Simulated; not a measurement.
Species: Rf2+. Configuration: [Rn] 5f14 7s2. Calculated with a radial shooting solver on a logarithmic mesh with Libxc functionals: scalar-relativistic Kohn-Sham, LB94 model potential, spin-unpolarised, spherical densities, finite nucleus; Fermi nuclear charge, rms radius 5.95 fm (estimated from 0.836 A^(1/3) + 0.57 fm).

Unscreened Slater integrals over Kohn-Sham orbitals (cm^-1). Empty in this configuration: 6d.

integral    value
F0(7s,7s)   72545
F0(7s,5f)   91747
G3(7s,5f)  5115.4
F0(7s,6p)   87321
G1(7s,6p)   10709
F0(7s,6s)   89969
G0(7s,6s)  4105.0
F0(7s,6d)   79948
G2(7s,6d)   30387
F0(5f,5f)  214040
F2(5f,5f)  106910
F4(5f,5f)   70194
F6(5f,5f)   51708
F0(5f,6p)  159820
F2(5f,6p)   67203
G2(5f,6p)   39308
G4(5f,6p)   29735
F0(5f,6s)  188250
G3(5f,6s)   55268
F0(5f,6d)  116300
F2(5f,6d)   35163
F4(5f,6d)   17854
G1(5f,6d)   15949
G3(5f,6d)   12847
G5(5f,6d)  9931.5
F0(6p,6p)  138370
F2(6p,6p)   75821
F0(6p,6s)  152350
G1(6p,6s)   91284
F0(6p,6d)  108530
F2(6p,6d)   51990
G1(6p,6d)   56991
G3(6p,6d)   35806
F0(6s,6s)  174210
F0(6s,6d)  113760
G2(6s,6d)   25983
F0(6d,6d)   93454
F2(6d,6d)   49974
F4(6d,6d)   33365

Timing: the run behind this took 3.6 s of wall time on one thread (processor not recorded).
